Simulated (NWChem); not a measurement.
```
          SMILES  formula  geometry optimised at
-  -------------  -------  ---------------------
A  [OH][SnH2][F]   SnH3OF          PBE0/def2-SVP
B         OB(I)F    BHOIF          PBE0/def2-SVP
C         IB(O)I    BHOI2          PBE0/def2-SVP
D      B(Cl)(O)I   BHOICl          PBE0/def2-SVP
```

### Question
Rank by vertical ionisation energy (ΔSCF), lowest first, as NWChem gives it at PBE/def2-SVP; def2 core potentials past Kr. Flexible species stand in one conformer each, which need not be the lowest.

### Answer
C (9.06 eV), D (9.64 eV), B (9.98 eV), A (10.39 eV)
